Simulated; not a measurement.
Results of a calculation; reference values are marked as such.
Species: the tellurium ion Te42+. Configuration: [Ne]. Level of theory: scalar-relativistic Kohn-Sham, LDA (Slater exchange, Perdew-Wang correlation), spin-polarised, spherical densities, finite nucleus; Fermi nuclear charge, rms radius 4.7423 fm (a radial shooting solver on a logarithmic mesh with Libxc functionals).

Local quantities along the radius. ELF = 1/(1 + alpha^2) is the electron localisation function; alpha = (tau - tau_W)/tau_unif compares the Pauli kinetic energy density with that of the uniform gas (summed over spins); 4 pi r^2 rho is in e/bohr. tau is taken from the large components.

r (bohr)	ELF	alpha	4 pi r^2 rho
0.001663	1.000	0.02054	4.249
0.002064	1.000	0.02127	6.078
0.002562	1.000	0.02247	8.606
0.003179	0.999	0.02429	12.04
0.003946	0.999	0.02699	16.57
0.004897	0.999	0.03095	22.39
0.006078	0.999	0.03686	29.53
0.007604	0.998	0.04634	38.16
0.009437	0.996	0.06109	47.10
0.01171	0.993	0.08591	55.61
0.01454	0.983	0.1303	62.29
0.01804	0.956	0.2146	65.63
0.02239	0.873	0.3819	64.75
0.02779	0.668	0.7042	60.37
0.03449	0.412	1.195	55.30
0.0428	0.303	1.516	53.68
0.05355	0.393	1.242	58.62
0.06646	0.620	0.7833	67.78
0.08249	0.795	0.5071	73.89
0.1024	0.866	0.3939	68.88
0.1271	0.873	0.3810	51.30
0.1577	0.823	0.4644	28.78
0.1957	0.651	0.7325	11.39
0.2429	0.290	1.565	2.941
0.3015	0.041	4.818	0.4484
0.3771	0.002	24.80	0.03205
0.4681	0.000	210.6	0.001108

On this mesh the ELF has minima near r = 0.043 bohr, which separate the shells, and maxima near 0.11 (0.88).

Self-consistent cycle (total energy in hartree, residual of the potential): 1: -5114.206606, 7e+01; 2: -5119.633153, 5e+01; 3: -5124.115781, 4e-01; 4: -5124.137137, 2e-01; 5: -5124.134418, 2e-03; 6: -5124.134447, 2e-05; 7: -5124.134447, 1e-05; 8: -5124.134447, 6e-06; 9: -5124.134447, 3e-06; 10: -5124.134447, 2e-06; 11: -5124.134447, 7e-07; 12: -5124.134447, 2e-10.

Cost: the calculation behind this took 0.07 s on one thread of Arm Neoverse V2. The host was shared, so the time is rough.
